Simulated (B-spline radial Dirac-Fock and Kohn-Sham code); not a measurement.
**Cr⁺: photoemission with 4780 eV photons**

System: the Cr⁺ ion in the configuration [Ar] 3d5.

These are calculated numbers from a radial atomic solver; the model is Dirac-Hartree-Slater photoionisation with all multipoles and Dirac-Fock thresholds. The asymmetry parameter β is from the dipole term alone. Kinetic energies are from the vacuum level. Open shells are spread statistically over j, without multiplet splitting.

```
subshell  electrons  binding (eV)  kinetic (eV)   σ (kb)     β
      2s          2         712.5        4067.5     4.75  2.00
   2p1/2          2         598.2        4181.8     1.54  1.02
   2p3/2          4         589.8        4190.2     2.91  1.02
      3s          2         94.37        4685.6    0.655  2.00
   3p1/2          2         60.88        4719.1    0.181  0.96
   3p3/2          4         59.90        4720.1    0.342  0.96
   3d3/2          2         13.52        4766.5  0.00321  0.42
   3d5/2          3         13.44        4766.6  0.00465  0.42
```

Branching ratios of the spin-orbit partners (statistical value in brackets): 2p 1.89 (2.00), 3p 1.89 (2.00), 3d 1.45 (1.50).

Run: 4.3 s of CPU time on 1 thread of Neoverse-V1 (shared host), peak memory 0.38 GiB.
